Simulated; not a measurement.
F+, 8 electrons, occupied as [He] 2s2 2p4.

All-electron calculation, non-relativistic Kohn-Sham, SCAN, spin-polarised, spherical densities, point nucleus; open shells are filled with parallel spins first; meta-GGA in the generalised Kohn-Sham scheme. Program: a radial shooting solver on a logarithmic mesh with Libxc functionals.

Energy parts (eV):
total: -2695.682
kinetic: 2689.816
electron-nucleus: -6314.021
Hartree: 1196.580
exchange-correlation: -268.057

Orbitals (lengths in bohr, moments of r in powers of bohr; <r^-3> diverges for s and p1/2):
\begin{tabular}{lrrrrrr}
orbital & occ. & eigenvalue (eV) & <r> & <r^4> & <r^2> & <r^-3> \\ \hline
1s up & 1 & -690.3763 & 0.1767 & 0.004663 & 0.04215 & - \\
1s down & 1 & -688.1448 & 0.1760 & 0.004560 & 0.04176 & - \\
2s up & 1 & -51.1856 & 0.9500 & 2.222 & 1.084 & - \\
2s down & 1 & -46.1116 & 0.9773 & 2.550 & 1.152 & - \\
2p up & 3 & -30.9880 & 0.9585 & 3.155 & 1.171 & 9.311 \\
2p down & 1 & -25.5866 & 1.019 & 4.279 & 1.338 & 8.483 \\
\end{tabular}

The highest occupied level is 2p down at -25.587 eV. The electron density at the nucleus is 450.9 e/bohr^3. The spin density at the nucleus is 0.012 e/bohr^3 (1s -0.995, 2s 1.007), a Fermi contact field of 0.63 T. Spin moment in Bohr magnetons: 2. Virial ratio -V/T = 2.00218. Summed over all electrons, <r^2> = 7.171 bohr^2, which gives a Langevin (diamagnetic) susceptibility term of -5.68 x 10^-6 cm^3/mol. For comparison, the ionisation energy in NIST's Atomic Spectra Database is 34.971 eV (measured). In exact Kohn-Sham theory the highest level is minus the ionisation energy, but local and semilocal functionals leave it too shallow, through self-interaction and a potential that decays too fast; potentials with the right tail come closer.

Run time: the calculation behind this took 0.12 s of wall time on one thread (processor not recorded).
